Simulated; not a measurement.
All-electron atom: At4.75+ in [Xe] 4f14 5d10 6p(up 1, down 1) 6s(up 0.25, down 0) (fractional occupations, a model configuration). Method: scalar-relativistic Kohn-Sham, PBE, spin-polarised, spherical densities, finite nucleus; Fermi nuclear charge, rms radius 5.5391 fm; computed with a radial shooting solver on a logarithmic mesh with Libxc functionals. Some entries of the table are withheld. Estimate them.

orbital,occ.,eigenvalue (eV),<r^2> (bohr^2),<1/r> (bohr^-1)
1s up,1,-95912.94,0.0003253,107.2
1s down,1,-95912.93,0.0003253,107.2
2s up,1,-17435.11,0.004911,25.21
2s down,1,-17435.10,0.004911,25.21
2p up,3,-14843.36,0.004236,21.86
2p down,3,-14843.35,0.004236,21.86
3s up,1,-4295.884,0.03151,9.337
3s down,1,-4295.876,0.03151,9.337
3p up,3,-3560.156,0.03294,8.373
3p down,3,-3560.149,0.03294,8.373
3d up,5,-2842.353,0.02731,7.834
3d down,5,-2842.346,0.02731,7.834
4s up,1,-1053.870,0.1489,4.040
4s down,1,-1053.859,0.1489,4.040
4p up,3,-812.7824,0.1713,3.613
4p down,3,-812.7696,0.1713,3.613
4d up,5,-543.8181,0.1902,3.256
4d down,5,-543.8034,0.1902,3.256
4f up,7,-249.5878,0.2068,2.884
4f down,7,-249.5719,0.2068,2.884
5s up,1,-240.9584,0.6944,1.743
5s down,1,-240.9291,0.6942,1.743
5p up,3,-171.2813,0.8943,1.503
5p down,3,-171.2398,0.8937,1.503
5d up,5,-93.3404,1.376,(1)
5d down,5,-93.2420,1.373,(2)
6s up,0.25,(3),3.484,0.7332
6s down,0,(4),3.487,0.7332
6p up,1,-51.2657,4.887,0.6110
6p down,1,-51.0218,4.902,0.6099

Answer. 
(1) 5d up <1/r> (bohr^-1): 1.190
(2) 5d down <1/r> (bohr^-1): 1.192
(3) 6s up eigenvalue (eV): -68.0219
(4) 6s down eigenvalue (eV): -67.7560

Cost: the run behind this needed 0.31 s (wall time) on one thread (processor not recorded).
